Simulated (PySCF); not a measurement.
PySCF job for H12Si6, SMILES [SiH2]1[SiH2][SiH2][SiH2][SiH2][SiH2]1, B3LYP/def2-TZVP. Coordinates come from a B3LYP-D3(BJ)/def2-SVP optimisation.

```python
import numpy as np
from pyscf import gto, scf, dft, lo
from pyscf.data import radii

mol = gto.M(
    atom='''
    Si   -1.91520822   -1.10574598   -0.40298852
    Si   -1.91520821    1.10574598    0.40298852
    Si    0.00000000    2.21149196   -0.40298852
    Si    1.91520822    1.10574598    0.40298852
    Si    1.91520821   -1.10574598   -0.40298852
    Si   -0.00000000   -2.21149196    0.40298852
    H    -1.86252570   -1.07532971   -1.89684218
    H    -3.15929618   -1.82402050    0.01036389
    H    -3.15929618    1.82402050   -0.01036390
    H    -1.86252569    1.07532972    1.89684218
    H     0.00000000    2.15065943   -1.89684218
    H     0.00000000    3.64804100    0.01036389
    H     3.15929618    1.82402050   -0.01036389
    H     1.86252570    1.07532971    1.89684218
    H     3.15929618   -1.82402050    0.01036390
    H     1.86252569   -1.07532972   -1.89684218
    H    -0.00000000   -2.15065943    1.89684218
    H    -0.00000000   -3.64804100   -0.01036389
    ''',
    basis='def2-TZVP',
    charge=0,
    spin=0,
    symmetry=True,
    max_memory=1600,
    verbose=4,
)
mf = dft.RKS(mol, xc='b3lyp').density_fit(auxbasis='def2-universal-jkfit')
mf.grids.level = 3
mf.conv_tol = 1e-10
mf.max_cycle = 100
mf.kernel()
mf.analyze()

# [left out here: the lines that compute and print the populations, bond orders and multipoles]
```

It prints:

```
PySCF version 2.14.0

[INPUT] verbose = 4
[INPUT] num. atoms = 18
[INPUT] num. electrons = 96
[INPUT] charge = 0
[INPUT] spin (= nelec alpha-beta = 2S) = 0
[INPUT] symmetry True subgroup None
[INPUT] Mole.unit = angstrom
[INPUT] Symbol           X                Y                Z      unit          X                Y                Z       unit  Magmom
[INPUT]  1 Si    -1.915208220000  -1.105745980000  -0.402988520000 AA   -3.619219007316  -2.089557065539  -0.761537934144 Bohr   0.0
[INPUT]  2 Si    -1.915208210000   1.105745980000   0.402988520000 AA   -3.619218988418   2.089557065539   0.761537934144 Bohr   0.0
[INPUT]  3 Si     0.000000000000   2.211491960000  -0.402988520000 AA    0.000000000000   4.179114131078  -0.761537934144 Bohr   0.0
[INPUT]  4 Si     1.915208220000   1.105745980000   0.402988520000 AA    3.619219007316   2.089557065539   0.761537934144 Bohr   0.0
[INPUT]  5 Si     1.915208210000  -1.105745980000  -0.402988520000 AA    3.619218988418  -2.089557065539  -0.761537934144 Bohr   0.0
[INPUT]  6 Si     0.000000000000  -2.211491960000   0.402988520000 AA    0.000000000000  -4.179114131078   0.761537934144 Bohr   0.0
[INPUT]  7 H     -1.862525700000  -1.075329710000  -1.896842180000 AA   -3.519663472964  -2.032078645508  -3.584512221723 Bohr   0.0
[INPUT]  8 H     -3.159296180000  -1.824020500000   0.010363890000 AA   -5.970204526585  -3.446899190592   0.019584913685 Bohr   0.0
[INPUT]  9 H     -3.159296180000   1.824020500000  -0.010363900000 AA   -5.970204526585   3.446899190592  -0.019584932582 Bohr   0.0
[INPUT] 10 H     -1.862525690000   1.075329720000   1.896842180000 AA   -3.519663454067   2.032078664405   3.584512221723 Bohr   0.0
[INPUT] 11 H      0.000000000000   2.150659430000  -1.896842180000 AA    0.000000000000   4.064157309913  -3.584512221723 Bohr   0.0
[INPUT] 12 H      0.000000000000   3.648041000000   0.010363890000 AA    0.000000000000   6.893798381184   0.019584913685 Bohr   0.0
[...]
pop of  1 Si 4f-3         0.00126
pop of  1 Si 4f-2         0.00013
pop of  1 Si 4f-1         0.00009
pop of  1 Si 4f+0         0.00162
pop of  1 Si 4f+1         0.00008
pop of  1 Si 4f+2         0.00010
pop of  1 Si 4f+3         0.00006
pop of  2 Si 1s           1.99999
pop of  2 Si 2s           1.99964
pop of  2 Si 3s           1.13905
pop of  2 Si 4s           0.00221
pop of  2 Si 5s           0.00020
pop of  2 Si 2px          1.99984
pop of  2 Si 2py          1.99984
pop of  2 Si 2pz          1.99984
pop of  2 Si 3px          0.90692
pop of  2 Si 3py          0.88424
pop of  2 Si 3pz          0.86761
pop of  2 Si 4px          0.00609
pop of  2 Si 4py          0.00555
pop of  2 Si 4pz          0.00654
pop of  2 Si 5px          0.00011
pop of  2 Si 5py          0.00047
pop of  2 Si 5pz          0.00042
pop of  2 Si 6px          0.00003
pop of  2 Si 6py          0.00007
pop of  2 Si 6pz          0.00007
pop of  2 Si 3dxy         0.00643
pop of  2 Si 3dyz         0.00475
pop of  2 Si 3dz^2        0.00742
pop of  2 Si 3dxz         0.00302
pop of  2 Si 3dx2-y2      0.00340
pop of  2 Si 4dxy         0.00056
pop of  2 Si 4dyz         0.00044
pop of  2 Si 4dz^2        0.00252
pop of  2 Si 4dxz         0.00061
pop of  2 Si 4dx2-y2      0.00260
pop of  2 Si 4f-3         0.00126
pop of  2 Si 4f-2         0.00008
pop of  2 Si 4f-1         0.00008
pop of  2 Si 4f+0         0.00162
pop of  2 Si 4f+1         0.00009
pop of  2 Si 4f+2         0.00015
pop of  2 Si 4f+3         0.00006
pop of  3 Si 1s           1.99999
pop of  3 Si 2s           1.99964
pop of  3 Si 3s           1.13905
pop of  3 Si 4s           0.00221
pop of  3 Si 5s           0.00020
pop of  3 Si 2px          1.99984
pop of  3 Si 2py          1.99984
pop of  3 Si 2pz          1.99984
pop of  3 Si 3px          0.88991
pop of  3 Si 3py          0.90125
pop of  3 Si 3pz          0.86760
pop of  3 Si 4px          0.00569
pop of  3 Si 4py          0.00595
pop of  3 Si 4pz          0.00654
pop of  3 Si 5px          0.00038
pop of  3 Si 5py          0.00020
pop of  3 Si 5pz          0.00042
pop of  3 Si 6px          0.00006
pop of  3 Si 6py          0.00004
pop of  3 Si 6pz          0.00006
pop of  3 Si 3dxy         0.00416
pop of  3 Si 3dyz         0.00345
pop of  3 Si 3dz^2        0.00742
pop of  3 Si 3dxz         0.00432
pop of  3 Si 3dx2-y2      0.00567
pop of  3 Si 4dxy         0.00209
pop of  3 Si 4dyz         0.00057
pop of  3 Si 4dz^2        0.00252
pop of  3 Si 4dxz         0.00048
pop of  3 Si 4dx2-y2      0.00107
pop of  3 Si 4f-3         0.00126
pop of  3 Si 4f-2         0.00013
pop of  3 Si 4f-1         0.00009
pop of  3 Si 4f+0         0.00162
pop of  3 Si 4f+1         0.00008
pop of  3 Si 4f+2         0.00010
pop of  3 Si 4f+3         0.00006
pop of  4 Si 1s           1.99999
pop of  4 Si 2s           1.99964
pop of  4 Si 3s           1.13905
pop of  4 Si 4s           0.00221
pop of  4 Si 5s           0.00020
pop of  4 Si 2px          1.99984
pop of  4 Si 2py          1.99984
pop of  4 Si 2pz          1.99984
pop of  4 Si 3px          0.88991
pop of  4 Si 3py          0.90125
pop of  4 Si 3pz          0.86760
pop of  4 Si 4px          0.00569
pop of  4 Si 4py          0.00595
pop of  4 Si 4pz          0.00654
pop of  4 Si 5px          0.00038
pop of  4 Si 5py          0.00020
pop of  4 Si 5pz          0.00042
pop of  4 Si 6px          0.00006
pop of  4 Si 6py          0.00004
pop of  4 Si 6pz          0.00006
pop of  4 Si 3dxy         0.00416
pop of  4 Si 3dyz         0.00345
pop of  4 Si 3dz^2        0.00742
pop of  4 Si 3dxz         0.00432
pop of  4 Si 3dx2-y2      0.00567
pop of  4 Si 4dxy         0.00209
pop of  4 Si 4dyz         0.00057
pop of  4 Si 4dz^2        0.00252
pop of  4 Si 4dxz         0.00048
pop of  4 Si 4dx2-y2      0.00107
pop of  4 Si 4f-3         0.00126
pop of  4 Si 4f-2         0.00013
pop of  4 Si 4f-1         0.00009
pop of  4 Si 4f+0         0.00162
pop of  4 Si 4f+1         0.00008
pop of  4 Si 4f+2         0.00010
pop of  4 Si 4f+3         0.00006
pop of  5 Si 1s           1.99999
pop of  5 Si 2s           1.99964
pop of  5 Si 3s           1.13905
pop of  5 Si 4s           0.00221
pop of  5 Si 5s           0.00020
pop of  5 Si 2px          1.99984
pop of  5 Si 2py          1.99984
pop of  5 Si 2pz          1.99984
pop of  5 Si 3px          0.90692
pop of  5 Si 3py          0.88424
pop of  5 Si 3pz          0.86761
pop of  5 Si 4px          0.00609
pop of  5 Si 4py          0.00555
pop of  5 Si 4pz          0.00654
pop of  5 Si 5px          0.00011
pop of  5 Si 5py          0.00047
pop of  5 Si 5pz          0.00042
pop of  5 Si 6px          0.00003
pop of  5 Si 6py          0.00007
pop of  5 Si 6pz          0.00007
pop of  5 Si 3dxy         0.00643
pop of  5 Si 3dyz         0.00475
pop of  5 Si 3dz^2        0.00742
pop of  5 Si 3dxz         0.00302
pop of  5 Si 3dx2-y2      0.00340
pop of  5 Si 4dxy         0.00056
pop of  5 Si 4dyz         0.00044
pop of  5 Si 4dz^2        0.00252
pop of  5 Si 4dxz         0.00061
pop of  5 Si 4dx2-y2      0.00260
pop of  5 Si 4f-3         0.00126
pop of  5 Si 4f-2         0.00008
pop of  5 Si 4f-1         0.00008
pop of  5 Si 4f+0         0.00162
pop of  5 Si 4f+1         0.00009
pop of  5 Si 4f+2         0.00015
pop of  5 Si 4f+3         0.00006
pop of  6 H 1s            1.06950
pop of  6 H 2s            0.00287
pop of  6 H 3s            0.00050
pop of  6 H 2px           0.00003
pop of  6 H 2py           0.00002
pop of  6 H 2pz           0.00322
pop of  7 H 1s            1.06348
pop of  7 H 2s            0.00304
pop of  7 H 3s            0.00040
pop of  7 H 2px           0.00216
pop of  7 H 2py           0.00074
pop of  7 H 2pz           0.00027
pop of  8 H 1s            1.06348
pop of  8 H 2s            0.00304
pop of  8 H 3s            0.00040
pop of  8 H 2px           0.00216
pop of  8 H 2py           0.00074
pop of  8 H 2pz           0.00027
pop of  9 H 1s            1.06950
pop of  9 H 2s            0.00287
pop of  9 H 3s            0.00050
pop of  9 H 2px           0.00003
pop of  9 H 2py           0.00002
pop of  9 H 2pz           0.00322
pop of  10 H 1s           1.06950
pop of  10 H 2s           0.00287
pop of  10 H 3s           0.00050
pop of  10 H 2px          0.00002
pop of  10 H 2py          0.00003
pop of  10 H 2pz          0.00322
pop of  11 H 1s           1.06348
pop of  11 H 2s           0.00304
pop of  11 H 3s           0.00040
pop of  11 H 2px          0.00004
pop of  11 H 2py          0.00286
pop of  11 H 2pz          0.00027
pop of  12 H 1s           1.06348
pop of  12 H 2s           0.00304
pop of  12 H 3s           0.00040
pop of  12 H 2px          0.00216
pop of  12 H 2py          0.00074
pop of  12 H 2pz          0.00027
pop of  13 H 1s           1.06950
pop of  13 H 2s           0.00287
pop of  13 H 3s           0.00050
pop of  13 H 2px          0.00003
pop of  13 H 2py          0.00002
pop of  13 H 2pz          0.00322
pop of  14 H 1s           1.06348
pop of  14 H 2s           0.00304
pop of  14 H 3s           0.00040
pop of  14 H 2px          0.00216
pop of  14 H 2py          0.00074
pop of  14 H 2pz          0.00027
pop of  15 H 1s           1.06950
pop of  15 H 2s           0.00287
pop of  15 H 3s           0.00050
pop of  15 H 2px          0.00003
pop of  15 H 2py          0.00002
pop of  15 H 2pz          0.00322
pop of  16 H 1s           1.06950
pop of  16 H 2s           0.00287
pop of  16 H 3s           0.00050
pop of  16 H 2px          0.00002
pop of  16 H 2py          0.00003
pop of  16 H 2pz          0.00322
pop of  17 H 1s           1.06348
pop of  17 H 2s           0.00304
pop of  17 H 3s           0.00040
pop of  17 H 2px          0.00004
pop of  17 H 2py          0.00286
pop of  17 H 2pz          0.00027
 [note: PySCF takes these on meta-Lowdin orbitals]
 ** Mulliken atomic charges  **
charge of    0Si =      0.14622
charge of    1Si =      0.14622
charge of    2Si =      0.14622
charge of    3Si =      0.14622
charge of    4Si =      0.14622
charge of    5Si =      0.14622
charge of    6H =     -0.07613
charge of    7H =     -0.07009
charge of    8H =     -0.07009
charge of    9H =     -0.07613
charge of   10H =     -0.07613
charge of   11H =     -0.07009
charge of   12H =     -0.07009
charge of   13H =     -0.07613
charge of   14H =     -0.07009
charge of   15H =     -0.07613
charge of   16H =     -0.07613
charge of   17H =     -0.07009
Dipole moment(X, Y, Z, Debye):  0.00000,  0.00000, -0.00000
Mulliken charges [ 0.0704  0.0704  0.0704  0.0704  0.0704  0.0704 -0.0352 -0.0352 -0.0352
 -0.0352 -0.0352 -0.0352 -0.0352 -0.0352 -0.0352 -0.0352 -0.0352 -0.0352] spin [0. 0. 0. 0. 0. 0. 0. 0. 0. 0. 0. 0. 0. 0. 0. 0. 0. 0.]
lowdin charges [ 0.0509  0.0509  0.0509  0.0509  0.0509  0.0509 -0.024  -0.0268 -0.0268
 -0.024  -0.024  -0.0268 -0.0268 -0.024  -0.0268 -0.024  -0.024  -0.0268] spin [0. 0. 0. 0. 0. 0. 0. 0. 0. 0. 0. 0. 0. 0. 0. 0. 0. 0.]
meta_lowdin charges [ 0.1462  0.1462  0.1462  0.1462  0.1462  0.1462 -0.0761 -0.0701 -0.0701
 -0.0761 -0.0761 -0.0701 -0.0701 -0.0761 -0.0701 -0.0761 -0.0761 -0.0701] spin [0. 0. 0. 0. 0. 0. 0. 0. 0. 0. 0. 0. 0. 0. 0. 0. 0. 0.]
IAO charges [ 0.1967  0.1967  0.1967  0.1967  0.1967  0.1967 -0.1023 -0.0944 -0.0944
 -0.1023 -0.1023 -0.0944 -0.0944 -0.1023 -0.0944 -0.1023 -0.1023 -0.0944] spin [0. 0. 0. 0. 0. 0. 0. 0. 0. 0. 0. 0. 0. 0. 0. 0. 0. 0.]
bond order Si1-Si2: Mayer 0.936, Wiberg (Lowdin) 1.126
bond order Si1-Si3: Mayer 0.028, Wiberg (Lowdin) 0.105
bond order Si2-Si3: Mayer 0.936, Wiberg (Lowdin) 1.126
bond order Si2-Si4: Mayer 0.028, Wiberg (Lowdin) 0.105
bond order Si3-Si4: Mayer 0.936, Wiberg (Lowdin) 1.126
bond order Si1-Si5: Mayer 0.028, Wiberg (Lowdin) 0.105
bond order Si3-Si5: Mayer 0.028, Wiberg (Lowdin) 0.105
bond order Si4-Si5: Mayer 0.936, Wiberg (Lowdin) 1.126
bond order Si1-Si6: Mayer 0.936, Wiberg (Lowdin) 1.126
bond order Si2-Si6: Mayer 0.028, Wiberg (Lowdin) 0.105
bond order Si4-Si6: Mayer 0.028, Wiberg (Lowdin) 0.105
bond order Si5-Si6: Mayer 0.936, Wiberg (Lowdin) 1.126
bond order Si1-H7: Mayer 0.927, Wiberg (Lowdin) 0.922
bond order Si1-H8: Mayer 0.932, Wiberg (Lowdin) 0.923
bond order Si2-H9: Mayer 0.932, Wiberg (Lowdin) 0.923
bond order Si2-H10: Mayer 0.927, Wiberg (Lowdin) 0.922
bond order Si3-H11: Mayer 0.927, Wiberg (Lowdin) 0.922
bond order Si3-H12: Mayer 0.932, Wiberg (Lowdin) 0.923
bond order Si4-H13: Mayer 0.932, Wiberg (Lowdin) 0.923
bond order Si4-H14: Mayer 0.927, Wiberg (Lowdin) 0.922
bond order Si5-H15: Mayer 0.932, Wiberg (Lowdin) 0.923
bond order Si5-H16: Mayer 0.927, Wiberg (Lowdin) 0.922
bond order Si6-H17: Mayer 0.927, Wiberg (Lowdin) 0.922
bond order Si6-H18: Mayer 0.932, Wiberg (Lowdin) 0.923
dipole / D [ 0. -0.  0.] traceless quadrupole (Buckingham) / D A [[-2.188e-01 -0.000e+00 -0.000e+00]
 [-0.000e+00 -2.175e-01 -2.000e-04]
 [-0.000e+00 -2.000e-04  4.363e-01]]
ESP charges [ 0.1088  0.1088  0.069   0.1088  0.1088  0.069  -0.0522 -0.0496 -0.0496
 -0.0522 -0.0439 -0.0391 -0.0496 -0.0522 -0.0496 -0.0522 -0.0439 -0.0391]
```

The calculation finished and met its thresholds. The molecule is cyclohexasilane in its D3d chair, so all six Si atoms are equivalent. The split in their ESP charges (0.1088 against 0.069), like that among equivalent H atoms, is an artefact of fitting on a coarse set of points (at most 50 per atom and shell) that lacks the molecule's symmetry.

Cost: around 50 core-seconds (rough).
